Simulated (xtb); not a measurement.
xtb input:

```bash
xtb mol.xyz --gfn 1 --sp --chrg 0 --uhf 1
```
mol.xyz:
```
16

C     -1.58885603     0.18632796     0.42132692
C     -1.19029156    -1.06587965    -0.37689362
C      0.33969516    -1.17868161    -0.19982565
C      0.76192652     0.21559960     0.15646340
C     -0.40705398     1.14416582     0.20776075
N      2.03489159     0.68314404    -0.17994448
H     -1.67611812    -0.05806292     1.48305856
H     -2.54256596     0.60618139     0.09919303
H     -1.72524699    -1.96109145    -0.05760778
H     -1.42091390    -0.90860541    -1.43351755
H      0.82866055    -1.53863764    -1.11478316
H      0.59521639    -1.90190222     0.58705199
H     -0.32852723     1.90316199     0.99395228
H     -0.52676504     1.69322723    -0.74302386
H      2.28279902     1.56582394     0.24570709
H      2.77669928     0.00870390    -0.05340987
```

Q: Predict the final energy.

A: -19.12444 Eh (GFN1-xTB).
